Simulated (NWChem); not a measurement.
```csv
,SMILES,formula,geometry optimised at
A,[OH2]->[Cu][SH],CuH3SO,PBE0/def2-SVP
B,C[Te]O,CH4OTe,PBE0/def2-SVP
C,[F][Zr](=[S])[Cl],ZrSClF,PBE0/def2-SVP
D,FB(Cl)[SeH],BHSeClF,PBE0/def2-SVP
```

**Question.** Rank by vertical ionisation energy (ΔSCF), lowest first, as NWChem gives it at PBE/def2-SVPD; def2 core potentials past Kr. Flexible species stand in one conformer each, which need not be the lowest.

**Answer.** A (7.80 eV), B (8.16 eV), C (9.50 eV), D (10.03 eV)
